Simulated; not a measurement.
Input:

Input:
```yaml
crystal:
  periodic: [false, false, false]
  atoms:
    - {symbol: Ga, position_ang: [0.39713029, -0.00459403, 0.42121933]}
    - {symbol: Cl, position_ang: [0.98926004, 0.33117172, -1.65455401]}
    - {symbol: Cl, position_ang: [-1.71343880, -0.32279437, 0.88644818]}
basis:
  gaussian:
    orbitals: STO-3G
hamiltonian:
  xc: {name: PBE0}
magnetization: {spin_polarized: true, initial_magnetization: 1}
```

Problem. Predict the final energy.

Solution. -2812.23809 Eh (PBE0/STO-3G). The basis has 36 functions.
